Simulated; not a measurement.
The aim was a calculation of C$_{5}$H$_{12}$O$_{3}$Si, charge +1, doublet, geometry from GFN2-xTB (a state made from the parent by changing its charge; the spin is typed, not shown lowest) with PBE/STO-3G.

The input:
Input:
```yaml
crystal:
  periodic: [false, false, false]
  atoms:
    - {symbol: C, position_ang: [2.21557553, -3.32816331, -3.26869125]}
    - {symbol: C, position_ang: [0.12036864, -2.16163103, -2.73391433]}
    - {symbol: Si, position_ang: [-0.22154924, 0.19883279, 0.17124709]}
    - {symbol: O, position_ang: [0.40310315, 2.88774586, -1.04309843]}
    - {symbol: C, position_ang: [2.57375985, 4.30165251, -1.62613342]}
    - {symbol: O, position_ang: [1.82071074, -0.73996414, 2.17956005]}
    - {symbol: C, position_ang: [1.91422493, -2.54596816, 4.12833538]}
    - {symbol: O, position_ang: [-3.06937823, -0.10190972, 1.09487370]}
    - {symbol: C, position_ang: [-5.45396313, 0.83780373, 0.39176258]}
    - {symbol: H, position_ang: [3.94364411, -3.15923898, -2.19792755]}
    - {symbol: H, position_ang: [2.33900834, -4.58957716, -4.88313368]}
    - {symbol: H, position_ang: [-1.62774895, -2.28275811, -3.77424212]}
    - {symbol: H, position_ang: [2.00411801, 6.28515947, -1.65252232]}
    - {symbol: H, position_ang: [4.05030263, 4.01850922, -0.22196406]}
    - {symbol: H, position_ang: [3.26356913, 3.78610779, -3.50084845]}
    - {symbol: H, position_ang: [0.13855714, -2.61669488, 5.16381175]}
    - {symbol: H, position_ang: [3.44212319, -1.97974676, 5.39388553]}
    - {symbol: H, position_ang: [2.34788769, -4.40492525, 3.34589565]}
    - {symbol: H, position_ang: [-5.31451964, 2.74754149, -0.35995093]}
    - {symbol: H, position_ang: [-6.62386949, 0.83907703, 2.09147126]}
    - {symbol: H, position_ang: [-6.31666336, -0.41625060, -1.00077129]}
basis:
  gaussian:
    orbitals: STO-3G
hamiltonian:
  xc: pbe
total_charge: 1
magnetization: {spin_polarized: true, initial_magnetization: 1}
```

The log (banner, timings and long lists left out):

```
Functional definition: PBE
756 factors; integrals over basis functions are off by at most 3.3e-5 eV
mean field evaluation 1: about -18945.1340 eV, gradient 5.6e1 eV
mean field evaluation 2: about -17542.0879 eV, gradient 8.4e1 eV
mean field evaluation 4: about -18288.6299 eV, gradient 4.5e1 eV
mean field evaluation 8: about -19044.7556 eV, gradient 9.4e0 eV
mean field evaluation 16: about -19051.4937 eV, gradient 4.8e-1 eV
mean field evaluation 32: about -19051.2243 eV, gradient 1.2e-1 eV
mean field evaluation 64: about -18987.3586 eV, gradient 4.9e1 eV
mean field evaluation 96: about -19050.6150 eV, gradient 6.8e-2 eV
mean field evaluation 128: about -19050.6200 eV, gradient 8.2e-2 eV
mean field evaluation 160: about -19051.2403 eV, gradient 5.2e-3 eV
mean field evaluation 192: about -19049.9943 eV, gradient 8.4e0 eV
mean field evaluation 224: about -19050.7961 eV, gradient 5.7e0 eV
mean field evaluation 256: about -19051.2110 eV, gradient 4.0e-1 eV
mean field evaluation 288: about -19047.3696 eV, gradient 4.9e0 eV
mean field evaluation 320: about -19050.6933 eV, gradient 1.2e0 eV
mean field evaluation 352: about -19051.1613 eV, gradient 3.8e-1 eV
mean field evaluation 384: about -19051.1146 eV, gradient 3.2e0 eV
mean field evaluation 416: about -19051.2259 eV, gradient 6.7e-1 eV
mean field evaluation 448: about -19049.9458 eV, gradient 8.6e0 eV
mean field evaluation 480: about -19050.9232 eV, gradient 3.7e0 eV
mean field evaluation 512: about -19047.1334 eV, gradient 9.5e0 eV
mean field evaluation 544: about -19047.8232 eV, gradient 3.3e0 eV
mean field evaluation 576: about -19050.1044 eV, gradient 1.1e0 eV
mean field evaluation 608: about -19051.2310 eV, gradient 8.4e-2 eV
mean field evaluation 640: about -19051.2174 eV, gradient 1.5e-1 eV
mean field -19051.24055977 eV, -700.1201771770 hartree, gradient 6.2e-6 eV, S^2 6.501494; 22 other end points of the search recorded, 0 dependent functions left out
reference -19051.24062721 eV, -700.1201796554 hartree; 40, 39 occupied and 21, 22 virtual orbitals, 756 factors
Total energy: -19051.24062721 eV, -700.1201796554 hartree
```

Problem. Diagnose this run.

Solution. Coordinates in bohr were typed under position_ang. The run ends without an error, but with the wrong result: -700.12018 Eh against -703.15895 Eh for the correct input (3.04 Eh). Signs: <S^2> 6.50 in place of 0.75. Mend: convert them to ångström.
Input:
```diff
   atoms:
-    - {symbol: C, position_ang: [2.21557553, -3.32816331, -3.26869125]}
-    - {symbol: C, position_ang: [0.12036864, -2.16163103, -2.73391433]}
-    - {symbol: Si, position_ang: [-0.22154924, 0.19883279, 0.17124709]}
-    - {symbol: O, position_ang: [0.40310315, 2.88774586, -1.04309843]}
-    - {symbol: C, position_ang: [2.57375985, 4.30165251, -1.62613342]}
-    - {symbol: O, position_ang: [1.82071074, -0.73996414, 2.17956005]}
-    - {symbol: C, position_ang: [1.91422493, -2.54596816, 4.12833538]}
-    - {symbol: O, position_ang: [-3.06937823, -0.10190972, 1.09487370]}
-    - {symbol: C, position_ang: [-5.45396313, 0.83780373, 0.39176258]}
-    - {symbol: H, position_ang: [3.94364411, -3.15923898, -2.19792755]}
-    - {symbol: H, position_ang: [2.33900834, -4.58957716, -4.88313368]}
-    - {symbol: H, position_ang: [-1.62774895, -2.28275811, -3.77424212]}
-    - {symbol: H, position_ang: [2.00411801, 6.28515947, -1.65252232]}
-    - {symbol: H, position_ang: [4.05030263, 4.01850922, -0.22196406]}
-    - {symbol: H, position_ang: [3.26356913, 3.78610779, -3.50084845]}
-    - {symbol: H, position_ang: [0.13855714, -2.61669488, 5.16381175]}
-    - {symbol: H, position_ang: [3.44212319, -1.97974676, 5.39388553]}
-    - {symbol: H, position_ang: [2.34788769, -4.40492525, 3.34589565]}
-    - {symbol: H, position_ang: [-5.31451964, 2.74754149, -0.35995093]}
-    - {symbol: H, position_ang: [-6.62386949, 0.83907703, 2.09147126]}
-    - {symbol: H, position_ang: [-6.31666336, -0.41625060, -1.00077129]}
+    - {symbol: C, position_ang: [1.17243208, -1.76118818, -1.72971692]}
+    - {symbol: C, position_ang: [0.06369634, -1.14388588, -1.44672516]}
+    - {symbol: Si, position_ang: [-0.11723881, 0.10521778, 0.09062006]}
+    - {symbol: O, position_ang: [0.21331300, 1.52812930, -0.55198392]}
+    - {symbol: C, position_ang: [1.36197506, 2.27633648, -0.86051275]}
+    - {symbol: O, position_ang: [0.96347863, -0.39157216, 1.15337351]}
+    - {symbol: C, position_ang: [1.01296421, -1.34726833, 2.18462100]}
+    - {symbol: O, position_ang: [-1.62424501, -0.05392830, 0.57938221]}
+    - {symbol: C, position_ang: [-2.88611300, 0.44334664, 0.20731183]}
+    - {symbol: H, position_ang: [2.08688659, -1.67179727, -1.16309317]}
+    - {symbol: H, position_ang: [1.23774991, -2.42869964, -2.58404306]}
+    - {symbol: H, position_ang: [-0.86136765, -1.20798357, -1.99724292]}
+    - {symbol: H, position_ang: [1.06053358, 3.32596316, -0.87447715]}
+    - {symbol: H, position_ang: [2.14332785, 2.12650350, -0.11745832]}
+    - {symbol: H, position_ang: [1.72700641, 2.00352196, -1.85256922]}
+    - {symbol: H, position_ang: [0.07332128, -1.38469530, 2.73257150]}
+    - {symbol: H, position_ang: [1.82149315, -1.04763687, 2.85432130]}
+    - {symbol: H, position_ang: [1.24244866, -2.33098606, 1.77057173]}
+    - {symbol: H, position_ang: [-2.81232268, 1.45393634, -0.19047783]}
+    - {symbol: H, position_ang: [-3.50520078, 0.44402044, 1.10675893]}
+    - {symbol: H, position_ang: [-3.34263430, -0.22027033, -0.52958536]}
 basis:
```
